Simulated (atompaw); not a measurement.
# ytterbium (Yb): variants of one PAW (atompaw) potential

Base potential:

```
Element                 : ytterbium
Generator               : atompaw 4.2.0.5
Type                    : PAW
Functional              : PBEsol
Relativity              : scalar-relativistic
Frozen core             : [Xe]
Valence charge          : 16
Reference configuration : 4f14 5d0 6s1.75 6p0.25
Partial waves           : 6s (bound): rc 3.00 bohr; 6s channel at 0.45 Ry: rc 3.00 bohr; 6p (bound): rc 3.00 bohr; 6p channel at 1.45 Ry: rc 3.00 bohr; 5d (bound, empty): rc 3.00 bohr; 5d channel at 1.45 Ry: rc 2.65 bohr; 4f (bound): rc 1.00 bohr; 4f channel at 4.65 Ry: rc 1.00 bohr
Local potential         : vpsmatchnc scheme with l = 4 at 1 Ry, radius 2.10 bohr
Core correction         : smooth core density matched at 2.75 bohr
Augmentation charge     : sinc compensation charge, radius 2.45 bohr; PAW radius 3.00 bohr; waves and projectors: custom rrkj vanderbiltortho
```

All-electron outer shells of the reference configuration (PBEsol, scalar-relativistic, ld1.x):

```csv
shell,level (eV),outermost node (bohr),outermost maximum (bohr)
5s,-55.40,0.58,1.07
5p,-27.89,0.62,1.24
6s,-4.18,1.46,3.24
4f,-3.47,–,0.49
6p,-1.28,1.81,4.60
5d,-0.96,0.70,2.09
```

Cutoffs, loose and tight: the cutoffs (Ry, on a coarse ladder) from which the occupation-weighted sum of valence levels, in a spherical-Bessel basis at the reference potential, stays within 10 and 1 mRy of its value at 400 Ry. They see the waves, projectors and local potential, not the compensation charge or the core. A dash means not determined.

A true bound ghost makes a file unfit for plane-wave use even where its test errors are small: the radial tests pick states by their node count and pass the ghost by.

| change | outcome | cutoff, loose | cutoff, tight | bound ghosts |
| --- | --- | --- | --- | --- |
| base | generated | 230 Ry | over 300 Ry | s, p |
| wave 6s channel at 0.45 Ry: rc 3.00 bohr becomes 6s channel at 0.45 Ry: rc 2.42 bohr | generated | 230 Ry | over 300 Ry | p, s |
| all radii scaled by about 0.90 (s 2.70, p 2.70, d 2.70, f 0.90 bohr); local potential vpsmatchnc scheme with l = 4 at 1 Ry, radius 1.90 bohr; augmentation sinc compensation charge, radius 2.20 bohr; PAW radius 2.70 bohr; waves and projectors: custom rrkj vanderbiltortho; core correction smooth core density matched at 2.48 bohr | failed: atompaw: The overlap operator has at least one negative eigenvalue! | – | – | – |
| augmentation sinc compensation charge, radius 2.45 bohr; PAW radius 3.00 bohr; waves and projectors: modrrkj vanderbiltortho | failed: atompaw: The overlap operator has at least one negative eigenvalue! | – | – | – |
| core correction smooth core density matched at 1.64 bohr | generated | 230 Ry | over 300 Ry | s, p |
| wave 5d channel at 1.45 Ry: rc 2.65 bohr becomes 5d channel at 1.45 Ry: rc 2.92 bohr | failed: atompaw: The overlap operator has at least one negative eigenvalue! | – | – | – |
| augmentation sinc compensation charge, radius 2.70 bohr; PAW radius 3.00 bohr; waves and projectors: custom rrkj vanderbiltortho | generated | 230 Ry | over 300 Ry | s, p |
| augmentation sinc compensation charge, radius 2.45 bohr; PAW radius 3.00 bohr; waves and projectors: custom polynom vanderbiltortho | generated | 230 Ry | over 300 Ry | s, p, d |

Cost: 8 timed runs behind this (3 unconverged or failed) lasted 65 to 82 s of wall time each (median 72 s), on one thread (processor not recorded).
